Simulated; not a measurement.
`C/C=C(/C)F` + `[SiH3][SeH]` → `C[Se][SiH3]` + `C=C(C)F` at 400 K and 1 bar (substitution at a C–C bond).

Computed with an electronic-structure code on PBE0-D4/def2-TZVP structures; ΔE is electronic, products minus reactants. CCSD(T)/CBS is the MP2 limit (def2-TZVPP, def2-QZVPP) plus CCSD(T) − MP2 in def2-TZVPP, frozen cores. For Se outer-core shells are correlated without core-valence functions, which leaves a few kJ/mol of doubt a bond. Scalar relativity is left out up to krypton.

| species | CCSD(T)/CBS energy (Eh) | H − E (kJ/mol) | S (J/(mol·K)) |
| --- | --- | --- | --- |
| `C/C=C(/C)F` | -256.19879 | 293.4 | 349.1 |
| `[SiH3][SeH]` | -2692.20088 | 107.1 | 307.6 |
| `C[Se][SiH3]` | -2731.45956 | 192.7 | 355.7 |
| `C=C(C)F` | -216.93493 | 212.5 | 307.0 |

H − E and S are ideal-gas, rigid-rotor, harmonic terms from PBE0-D4/def2-TZVP. 1 Eh = 2625.50 kJ/mol, R = 8.31446 J/(mol·K).

**Question.** By hand: ΔE, ΔH, ΔS and ΔG.

**Answer.** ΔE = (-2731.45956) + (-216.93493) − (-256.19879) − (-2692.20088) = 0.00518 Eh = 13.6 kJ/mol. Δ(H − E) = 192.7 + 212.5 − 293.4 − 107.1 = 4.7, so ΔH = 18.3 kJ/mol. ΔS = 355.7 + 307.0 − 349.1 − 307.6 = 6.0 J/(mol·K). ΔG = 18.3 − 400 × (6.0)/1000 = 15.9 kJ/mol.

**Question.** By hand: the equilibrium constant, and the temperature at which ΔG would vanish if ΔH and ΔS stayed fixed.

**Answer.** log₁₀ K = −ΔG/(RT ln 10) = -2.1. ΔG = 0 at ΔH/ΔS = 3050 K, far beyond where these terms or the molecules hold.

The number of gas molecules stays the same, so ΔS is small and ΔH decides. A doubt of 5 kJ/mol in ΔE shifts log₁₀ K by 0.7 here. These are equilibria of isolated gas molecules and say nothing of rates. Largest T1 diagnostic: 0.011 (customary marks: 0.02 for closed shells, 0.045 for open ones).

Wall-clock times of runs on species here (6 to 12 atoms): PBE0-D4/def2-TZVPP single point (4 runs), 1.2 to 7 s each; PBE0-D4/def2-TZVP relaxation (4 runs), 6.5 to 36 s each; MP2/def2-QZVPP single point (4 runs), 7.5 to 42 s each; CCSD(T)/def2-TZVPP single point (4 runs), 10 s to 2.9 min each; PBE0-D4/def2-TZVP vibrational analysis (4 runs), 33 s to 4 min each. They ran on 2 to 4 threads of Arm Neoverse V1 or Intel Xeon 6975P-C (where recorded). Some hosts were shared, so the times are rough. The program was a development build.
